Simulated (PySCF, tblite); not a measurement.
Isomers of C5H14P2S, one GFN2-xTB conformer each. Single-point energies are computed at PBE0/pcSseg-1 (PySCF, gas phase, no added dispersion term), electronic only.

Question: Rank them by PBE0/pcSseg-1 energy, lowest first (kJ/mol).
A. `[CH3:1][CH2:2][P@@:3]([PH2:4])(=[S:5])[CH:6]([CH3:7])[CH3:8]` with C1–C2–P3–P4 51°, C2–P3–P4–H 151° and 58°, C2–P3–C6–C7 -65°
B. `[CH3:1][P:2]([CH3:3])[CH2:4][P:5]([CH3:6])([CH3:7])=[S:8]` with C1–P2–C4–P5 -177°, P2–C4–P5–C6 -153°
C. `[CH3:1][CH:2]([CH3:3])[P@@H:4](=[S:5])[CH2:6][CH2:7][PH2:8]` with C1–C2–P4–S5 173°, C2–P4–C6–C7 -175°, P4–C6–C7–P8 -55°, C6–C7–P8–H -172° and -79°
D. `[CH3:1][CH2:2][CH2:3][P@@:4]([PH2:5])(=[S:6])[CH2:7][CH3:8]` with C1–C2–C3–P4 -175°, C2–C3–P4–P5 -61°, C3–P4–P5–H -174° and 94°, C3–P4–C7–C8 71°
E. `[CH3:1][C:2]([CH3:3])([CH3:4])[P@:5]([CH3:6])([PH2:7])=[S:8]` with C2–P5–P7–H 171° and -97°
F. `[CH3:1][CH2:2][P@@:3]([CH3:4])(=[S:5])[P:6]([CH3:7])[CH3:8]` with C1–C2–P3–C4 60°, C2–P3–P6–C7 -173°

Answer: F (0.0), B (11.3), E (35.3), A (40.8), D (43.4), C (100.7).

Neighbours about 10 kJ/mol apart or less (CC(C)(C)[P@](C)(P)=S and CC[P@@](P)(=S)C(C)C; CC[P@@](P)(=S)C(C)C and CCC[P@@](P)(=S)CC) can change places with a better method, another conformer or zero-point energy. GFN2-xTB itself gives, in the same order: 15.0, 45.1, 0.0, 11.5, 16.5, 55.2. GFN2-xTB puts CC(C)(C)[P@](C)(P)=S lowest instead; measured from each level's own lowest isomer, the values differ by up to 45.5 kJ/mol (CC(C)[P@@H](=S)CCP: 55.2 against 100.7).

Which frontier levels, dipoles and rotational constants go with these structures?

```
              SMILES  HOMO (eV, PBE0/pcSseg-1)  LUMO (eV)  dipole (D)       A, B, C (MHz)
 CC[P@@](C)(=S)P(C)C                     -6.28      -0.06        3.53   1236, 1083, 848.5
     CP(C)CP(C)(C)=S                     -6.33       0.82        4.23  1805, 765.6, 664.1
CC(C)(C)[P@](C)(P)=S                     -6.24      -0.33        3.73   1265, 1107, 883.7
 CC[P@@](P)(=S)C(C)C                     -6.25      -0.33        3.82   1142, 1003, 924.9
   CCC[P@@](P)(=S)CC                     -6.22      -0.30        3.88  1194, 837.8, 732.5
  CC(C)[P@@H](=S)CCP                     -6.45       0.32        4.77  1685, 759.4, 625.1
```

What happens when harmonic zero-point energies from GFN2-xTB frequencies are added?

```json
{"SMILES": "CC[P@@](C)(=S)P(C)C", "ZPE (kJ/mol)": "468.9", "electronic (kJ/mol)": "0.0", "with ZPE (kJ/mol)": "0.0"}
{"SMILES": "CP(C)CP(C)(C)=S", "ZPE (kJ/mol)": "463.1", "electronic (kJ/mol)": "11.3", "with ZPE (kJ/mol)": "5.6"}
{"SMILES": "CC(C)(C)[P@](C)(P)=S", "ZPE (kJ/mol)": "465.0", "electronic (kJ/mol)": "35.3", "with ZPE (kJ/mol)": "31.4"}
{"SMILES": "CC[P@@](P)(=S)C(C)C", "ZPE (kJ/mol)": "467.1", "electronic (kJ/mol)": "40.8", "with ZPE (kJ/mol)": "39.1"}
{"SMILES": "CCC[P@@](P)(=S)CC", "ZPE (kJ/mol)": "467.5", "electronic (kJ/mol)": "43.4", "with ZPE (kJ/mol)": "42.1"}
{"SMILES": "CC(C)[P@@H](=S)CCP", "ZPE (kJ/mol)": "462.5", "electronic (kJ/mol)": "100.7", "with ZPE (kJ/mol)": "94.3"}
```

The zero-point energies span 6.4 kJ/mol. The order is unchanged.

Timing: 6 of the runs behind this (PBE0/pcSseg-1 NMR shielding; inputs of 22 atoms) took 36 s to 2.5 min of wall time each (median 2.1 min), on one thread (processor not recorded).
